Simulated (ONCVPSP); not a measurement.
# Pseudopotential generation for terbium (Tb): ONCV, PBEsol, scalar-relativistic.

The input file (ONCVPSP 4.0.1):

```
# ATOM AND REFERENCE CONFIGURATION
# atsym  z   nc   nv     iexc    psfile
  Tb 65.00   11    2  -116133      upf
#
#   n    l    f
    1    0    2.00
    2    0    2.00
    2    1    6.00
    3    0    2.00
    3    1    6.00
    3    2   10.00
    4    0    2.00
    4    1    6.00
    4    2   10.00
    5    0    2.00
    5    1    6.00
    4    3    9.00
    6    0    2.00
#
# PSEUDOPOTENTIAL AND OPTIMIZATION
# lmax
    3
#
#   l,   rc,      ep,       ncon, nbas, qcut
    0    3.25    0.00    3    7    2.30
    1    2.85    0.43    4    9    3.30
    2    3.30    0.30    3    7    2.50
    3    1.25    0.00    4    8   13.90
#
# LOCAL POTENTIAL
# lloc, lpopt,  rc(5),   dvloc0
    4    5    1.15    4.00
#
# VANDERBILT-KLEINMAN-BYLANDER PROJECTORs
# l, nproj, debl
    0    2    1.70
    1    1    3.80
    2    2    0.30
    3    2    1.20
#
# MODEL CORE CHARGE
# icmod, fcfact, rcfact
    3    3.75    1.80
#
# LOG DERIVATIVE ANALYSIS
# epsh1, epsh2, depsh
   -2.00    5.00    0.02
#
# OUTPUT GRID
# rlmax, drl
    6.00    0.01
#
# TEST CONFIGURATIONS
# ncnf
    4
# nvcnf
#   n    l    f
    2
    4    3    9.00
    6    0    1.00
#
    2
    4    3    9.00
    6    0    0.00
#
    2
    4    3    8.00
    6    0    0.00
#
    2
    4    3   10.00
    6    0    0.00
#
```

Command:

```bash
oncvpsp.x < Tb.dat > Tb.out
```

Resulting log (shortened: citation, most of the input echo, consistency checks and plot data are left out):

```
ONCVPSP  (Optimized Norm-Conservinng Vanderbilt PSeudopotential)
scalar-relativistic version 4.0.1

LXC   Exchange
LXC     Perdew, Burke & Ernzerhof SOL (GGA)
LXC   Correlation
LXC     Perdew, Burke & Ernzerhof SOL (GGA)

sratom123: lschfb convergence ERROR n,l,iter=   4   3   4
```

The run stopped because the all-electron bound-state solver failed for one shell.

The run took about 0.07 s on one core of a shared server CPU.
